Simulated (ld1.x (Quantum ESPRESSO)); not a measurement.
**Building the ultrasoft potential for Pu (revPBE, scalar-relativistic).**

ld1.x (Quantum ESPRESSO) 7.5 was run on this input:

```
&input
   title='Pu', zed=94., rel=1, dft='REVPBE', iswitch=3,
   config='[Rn] 5f6 6d0 7s0 7p0',
   nld=4, rlderiv=4.05, eminld=-7.0, emaxld=5.0, deld=0.02
 /
 &inputp
   pseudotype=3, tm=.true., lloc=-1, rcloc=2.45,
   nlcc=.false.,
   file_pseudopw='Pu.UPF', file_wfcaegen='ae.wfc', file_wfcncgen='nc.wfc', file_beta='beta', file_chi='chi', file_wfcusgen='us.wfc'
 /
8
6S  1  0   2.00   0.00  2.10  2.20  0.0
7S  2  0   0.00   0.00  2.10  2.20  0.0
6P  2  1   6.00   0.00  2.25  2.50  0.0
7P  3  1   0.00   0.00  2.25  2.50  0.0
6D  3  2   0.00   0.00  3.10  3.75  0.0
6D  3  2   0.00   0.45  3.10  3.75  0.0
5F  4  3   6.00   0.00  1.05  1.30  0.0
5F  4  3   0.00   2.65  1.05  1.30  0.0
 &test
   configts(1)='5f6 6s2 6p6 6d0 7s0 7p0'
 /
```

Command:

```bash
ld1.x < Pu.in > Pu.out
```

The program printed (shortened: banner, matrices, multipoles, cross overlaps and the repeated all-electron block are left out):

```
Program LD1 v.7.5
     --------------------------- All-electron run ----------------------------

     Pu
     scalar relativistic calculation

     atomic number is 94.00
     dft =REVPBE   lsd =0 sic =0 latt =0  beta=0.20 tr2=1.0E-14
     Exchange-correlation= REVPBE
                           (   1   4   4   4   0   0   0)
     mesh =1293 r(mesh) = 100.15362 a.u. xmin = -7.00 dx = 0.01250
     1 Ry =  13.60569312 eV, c = 137.03599908

     n l     nl                  e(Ry)          e(Ha)          e(eV)
     1 0     1S 1( 2.00)     -8998.1626     -4499.0813   -122426.2390
     2 0     2S 1( 2.00)     -1697.0149      -848.5075    -23089.0645
     2 1     2P 1( 6.00)     -1397.7194      -698.8597    -19016.9418
     3 0     3S 1( 2.00)      -432.0650      -216.0325     -5878.5443
     3 1     3P 1( 6.00)      -349.4817      -174.7408     -4754.9407
     4 0     4S 1( 2.00)      -112.1168       -56.0584     -1525.4270
     4 1     4P 1( 6.00)       -85.1860       -42.5930     -1159.0143
     3 2     3D 1(10.00)      -280.5731      -140.2865     -3817.3911
     5 0     5S 1( 2.00)       -25.7576       -12.8788      -350.4495
     5 1     5P 1( 6.00)       -17.3549        -8.6774      -236.1252
     4 2     4D 1(10.00)       -59.0148       -29.5074      -802.9379
     6 0     6S 1( 2.00)        -4.5827        -2.2913       -62.3503
     5 2     5D 1(10.00)        -8.7563        -4.3781      -119.1355
     4 3     4F 1(14.00)       -31.5719       -15.7859      -429.5574
     6 1     6P 1( 6.00)        -2.6227        -1.3114       -35.6837
     5 3     5F 1( 6.00)        -1.1135        -0.5567       -15.1498
     6 2     6D 1( 0.00)        -0.9600        -0.4800       -13.0615
     7 0     7S 1( 0.00)        -1.0679        -0.5340       -14.5298
     7 1     7P 1( 0.00)        -0.7199        -0.3599        -9.7945

     final scf error:  3.7E-15 reached in  35 iterations

     Etot =  -59141.913974 Ry,  -29570.956987 Ha, -804666.732239 eV

     Ekin =   70329.938280 Ry,   35164.969140 Ha,  956887.557600 eV
     Encl = -150348.240493 Ry,  -75174.120247 Ha,-2045592.021733 eV
     Eh   =   21858.705726 Ry,   10929.352863 Ha,  297402.842171 eV
     Exc  =    -982.317487 Ry,    -491.158744 Ha,  -13365.110278 eV

     normalization and overlap integrals

     s(1S/1S) =  1.000000  <r> =   0.0132  <r2> =    0.0002  r(max) =   0.0078
     s(2S/2S) =  1.000000  <r> =   0.0554  <r2> =    0.0037  r(max) =   0.0465
     s(2P/2P) =  1.000000  <r> =   0.0520  <r2> =    0.0033  r(max) =   0.0400
     s(3S/3S) =  1.000000  <r> =   0.1430  <r2> =    0.0234  r(max) =   0.1329
     s(3P/3P) =  1.000000  <r> =   0.1479  <r2> =    0.0254  r(max) =   0.1362
     s(4S/4S) =  1.000000  <r> =   0.3091  <r2> =    0.1077  r(max) =   0.2957
     s(4P/4P) =  1.000000  <r> =   0.3340  <r2> =    0.1266  r(max) =   0.3148
     s(3D/3D) =  1.000000  <r> =   0.1347  <r2> =    0.0212  r(max) =   0.1115
     s(5S/5S) =  1.000000  <r> =   0.6391  <r2> =    0.4563  r(max) =   0.6106
     s(5P/5P) =  1.000000  <r> =   0.7211  <r2> =    0.5834  r(max) =   0.6748
     s(4D/4D) =  1.000000  <r> =   0.3462  <r2> =    0.1378  r(max) =   0.3188
     s(6S/6S) =  1.000000  <r> =   1.4164  <r2> =    2.2414  r(max) =   1.2927
     s(5D/5D) =  1.000000  <r> =   0.8436  <r2> =    0.8084  r(max) =   0.7647
     s(4F/4F) =  1.000000  <r> =   0.3404  <r2> =    0.1354  r(max) =   0.2744
     s(6P/6P) =  1.000000  <r> =   1.7619  <r2> =    3.4909  r(max) =   1.5593
     s(5F/5F) =  1.000000  <r> =   1.3838  <r2> =    2.3924  r(max) =   0.9942
     s(6D/6D) =  1.000000  <r> =   2.8015  <r2> =    9.0456  r(max) =   2.2687
     s(7S/7S) =  1.000000  <r> =   3.5251  <r2> =   13.8300  r(max) =   3.1794
     s(7P/7P) =  1.000000  <r> =   4.5198  <r2> =   22.6891  r(max) =   4.1338

     ------------------------ End of All-electron run ------------------------

     --------------------- Generating US pseudopotential ---------------------

      Generating local potential from pseudized AE potential:
      Matching radius rcloc =   2.4500

      Local pseudo, rcloc= 2.476 Estimated cut-off energy=     3.87 Ry

      Wfc   6S  rcut= 2.079  Using Troullier-Martins method
      Wfc-us  6S rcutus= 2.185  Estimated cut-off energy=    11.57 Ry

      Wfc   7S  rcut= 2.079  Using Troullier-Martins method
      Wfc-us  7S rcutus= 2.185  Estimated cut-off energy=    23.10 Ry

      Wfc   6P  rcut= 2.241  Using Troullier-Martins method
      Wfc-us  6P rcutus= 2.476  Estimated cut-off energy=    13.75 Ry

      Wfc   7P  rcut= 2.241  Using Troullier-Martins method
      Wfc-us  7P rcutus= 2.476  Estimated cut-off energy=    24.55 Ry

      Wfc   6D  rcut= 3.101  Using Troullier-Martins method
      Wfc-us  6D rcutus= 3.787  Estimated cut-off energy=     8.23 Ry

      Wfc   6D  rcut= 3.101  Using Troullier-Martins method
      Wfc-us  6D rcutus= 3.787  Estimated cut-off energy=     7.25 Ry

      Wfc   5F  rcut= 1.058  Using Troullier-Martins method
      Wfc-us  5F rcutus= 1.293  Estimated cut-off energy=    92.99 Ry

      Wfc   5F  rcut= 1.058  Using Troullier-Martins method
      Wfc-us  5F rcutus= 1.293  Estimated cut-off energy=   115.74 Ry

     ------------------- End of pseudopotential generation -------------------

     Computing logarithmic derivative in   4.05713
     Computing logarithmic derivative in   4.05713
     Computing the partial wave expansion
     R is outside the sphere for l=    0 j= 0.00
     R is outside the sphere for l=    0 j= 0.00
     R is outside the sphere for l=    1 j= 0.00
     R is outside the sphere for l=    1 j= 0.00
     R is outside the sphere for l=    2 j= 0.00
     R is outside the sphere for l=    2 j= 0.00
     R is outside the sphere for l=    3 j= 0.00
     R is outside the sphere for l=    3 j= 0.00

     ---------------------- Testing the pseudopotential ----------------------

     Pu
     scalar relativistic calculation

     atomic number is 94.00   valence charge is 16.00
     dft =REVPBE   lsd =0 sic =0 latt =0  beta=0.20 tr2=1.0E-14
     mesh =1293 r(mesh) = 100.15362 xmin = -7.00 dx = 0.01250

     n l     nl             e AE (Ry)        e PS (Ry)    De AE-PS (Ry)
     4 3     5F   1( 6.00)       -1.11349       -1.11351        0.00002
     1 0     6S   1( 2.00)       -4.58266       -4.58266        0.00000
     2 1     6P   1( 6.00)       -2.62270       -2.62270       -0.00001
     3 2     6D   1( 0.00)       -0.96000       -0.95999       -0.00001
     2 0     7S   1( 0.00)       -1.06792       -0.88466       -0.18326  !
     3 1     7P   1( 0.00)       -0.71989       -0.65312       -0.06677  !

     eps = 8.4E-15  iter = 28

     Etot =  -59141.913974 Ry,  -29570.956987 Ha, -804666.732239 eV
     Etotps =  -140.988685 Ry,     -70.494343 Ha,   -1918.248785 eV

     Ekin =      80.405258 Ry,      40.202629 Ha,    1093.969267 eV
     Encl =    -285.371240 Ry,    -142.685620 Ha,   -3882.673522 eV
     Ehrt =     114.003672 Ry,      57.001836 Ha,    1551.098982 eV
     Ecxc =     -15.464558 Ry,      -7.732279 Ha,    -210.406031 eV
     Epseu=     -34.561817 Ry,     -17.280909 Ha,    -470.237481 eV

     ---------------------- End of pseudopotential test ----------------------
```

Generation and configuration tests took about 3 s on one core of a shared server CPU.

Transferability test of the new file with ld1.x, input:

```
&input
   title='Pu', zed=94., rel=1, dft='REVPBE', iswitch=2,
   config='[Rn] 5f6 6d0 7s0 7p0'
 /
 &test
   file_pseudo='Pu.UPF', nconf=8,
   configts(1)='5f6 6s2 6p6 6d0 7s0 7p0',
   configts(2)='5f6 6s2 6p6 6d0 7s2 7p0',
   configts(3)='5f6 6s2 6p6 6d0 7s1 7p0',
   configts(4)='5f5 6s2 6p6 6d0 7s0 7p0',
   configts(5)='5f5 6s2 6p6 6d1 7s2 7p0',
   configts(6)='5f6 6s2 6p6 6d0 7s1 7p1',
   configts(7)='5f6 6s2 6p6 6d0.5 7s1.5 7p0',
   configts(8)='5f6 6s2 6p6 6d1 7s1 7p0'
 /
```

```bash
ld1.x < Pu.test.in > Pu.test.out
```

Pseudopotential blocks of its output, shortened (energy terms left out):

```
     ---------------------- Testing the pseudopotential ----------------------

     n l     nl             e AE (Ry)        e PS (Ry)    De AE-PS (Ry)
     4 3     5F   1( 6.00)       -1.11349       -1.11351        0.00002
     1 0     6S   1( 2.00)       -4.58266       -4.58266        0.00000
     2 1     6P   1( 6.00)       -2.62270       -2.62270       -0.00001
     3 2     6D   1( 0.00)       -0.96000       -0.95999       -0.00001
     2 0     7S   1( 0.00)       -1.06792       -0.88466       -0.18326  !
     3 1     7P   1( 0.00)       -0.71989       -0.65312       -0.06677  !

     eps = 8.4E-15  iter = 28

     Etot =  -59141.913970 Ry,  -29570.956985 Ha, -804666.732179 eV
     Etotps =  -140.988685 Ry,     -70.494343 Ha,   -1918.248785 eV

     ---------------------- End of pseudopotential test ----------------------

          ---------------------- Testing the pseudopotential ----------------------

     n l     nl             e AE (Ry)        e PS (Ry)    De AE-PS (Ry)
     4 3     5F   1( 6.00)       -0.14281       -0.29038        0.14757  !
     1 0     6S   1( 2.00)       -3.60026       -3.75023        0.14997  !
     2 1     6P   1( 6.00)       -1.64332       -1.78185        0.13852  !
     3 2     6D   1( 0.00)       -0.09275       -0.12057        0.02782  !
     2 0     7S   1( 2.00)       -0.27828       -0.23738       -0.04090  !
     3 1     7P   1( 0.00)       -0.06983       -0.09078        0.02095  !

     eps = 6.5E-15  iter = 80

     Etot =  -59143.223348 Ry,  -29571.611674 Ha, -804684.547184 eV
     Etotps =  -142.087149 Ry,     -71.043574 Ha,   -1933.194143 eV
     dEtot_ae =      -1.309379 Ry
     dEtot_ps =      -1.098464 Ry,   Delta E=      -0.210915 Ry

     ---------------------- End of pseudopotential test ----------------------

          ---------------------- Testing the pseudopotential ----------------------

     n l     nl             e AE (Ry)        e PS (Ry)    De AE-PS (Ry)
     4 3     5F   1( 6.00)       -0.59203       -0.68227        0.09023  !
     1 0     6S   1( 2.00)       -4.05447       -4.14486        0.09039  !
     2 1     6P   1( 6.00)       -2.09836       -2.17856        0.08020  !
     3 2     6D   1( 0.00)       -0.49269       -0.54433        0.05164  !
     2 0     7S   1( 1.00)       -0.64631       -0.54408       -0.10223  !
     3 1     7P   1( 0.00)       -0.36802       -0.36817        0.00015

     eps = 5.4E-15  iter = 79

     Etot =  -59142.765493 Ry,  -29571.382746 Ha, -804678.317737 eV
     Etotps =  -141.698376 Ry,     -70.849188 Ha,   -1927.904624 eV
     dEtot_ae =      -0.851523 Ry
     dEtot_ps =      -0.709691 Ry,   Delta E=      -0.141832 Ry

     ---------------------- End of pseudopotential test ----------------------

          ---------------------- Testing the pseudopotential ----------------------

     n l     nl             e AE (Ry)        e PS (Ry)    De AE-PS (Ry)
     4 3     5F   1( 5.00)       -2.07910       -2.22814        0.14904  !
     1 0     6S   1( 2.00)       -5.53608       -5.62301        0.08693  !
     2 1     6P   1( 6.00)       -3.50339       -3.57052        0.06714  !
     3 2     6D   1( 0.00)       -1.66700       -1.67487        0.00787  !
     2 0     7S   1( 0.00)       -1.65614       -1.39299       -0.26315  !
     3 1     7P   1( 0.00)       -1.20590       -1.12693       -0.07897  !

     eps = 8.7E-15  iter = 68

     Etot =  -59140.326128 Ry,  -29570.163064 Ha, -804645.128490 eV
     Etotps =  -139.315730 Ry,     -69.657865 Ha,   -1895.487067 eV
     dEtot_ae =       1.587842 Ry
     dEtot_ps =       1.672955 Ry,   Delta E=      -0.085114 Ry

     ---------------------- End of pseudopotential test ----------------------
```

The test run then stopped with an error in chargeps: “negative rho”.
